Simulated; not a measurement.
The francium ion Fr3+, 84 electrons, occupied as [Hg] 6p4.

Method: Dirac Kohn-Sham, PBE, spin-unpolarised, spherical densities, point nucleus; open shells are shared between the two j in proportion to 2j + 1; speed of light set to 13703.6 atomic units (100 times the physical value, a model run); computed with a radial shooting solver on a logarithmic mesh with Libxc functionals.

Energy parts (eV):
part                       energy
total                  -611650.49
kinetic                 611528.36
electron-nucleus      -1450558.43
Hartree                 238192.05
exchange-correlation    -10812.46

Orbitals (lengths in bohr, moments of r in powers of bohr; r(90%) holds 90 % of the orbital's charge):
orbital     occ.  eigenvalue (eV)  r(90%)       <r^4>
1s1/2          2        -89427.12  0.0309   4.108e-07
2s1/2          2        -15320.43   0.112  0.00006495
2p1/2          2        -14790.65  0.0992  0.00004040
2p3/2          4        -14790.43  0.0992  0.00004040
3s1/2          2        -3782.971   0.266    0.002132
3p1/2          2        -3527.346   0.258    0.001862
3p3/2          4        -3527.298   0.258    0.001862
3d3/2          4        -3049.987   0.232    0.001206
3d5/2          6        -3049.973   0.232    0.001206
4s1/2          2        -922.6364   0.561     0.04342
4p1/2          2        -807.4480   0.569     0.04541
4p3/2          4        -807.4359   0.569     0.04541
4d3/2          4        -593.6424   0.583     0.04938
4d5/2          6        -593.6394   0.583     0.04938
4f5/2          6        -300.2935   0.607     0.05822
4f7/2          8        -300.2927   0.607     0.05822
5s1/2          2        -204.1753    1.19      0.8720
5p1/2          2        -162.2440    1.26       1.108
5p3/2          4        -162.2414    1.26       1.108
5d3/2          4         -90.9073    1.49       2.135
5d5/2          6         -90.9068    1.49       2.135
6s1/2          2         -47.3641    2.69       22.97
6p1/2    1.33333         -36.2374    3.04       37.08
6p3/2    2.66667         -36.2370    3.04       37.08

The highest occupied level is 6p3/2 at -36.237 eV. The density falls to 0.001 e/bohr^3 at r = 3.86 bohr.

Cost: the run behind this took 0.25 s of wall time on one thread (processor not recorded).
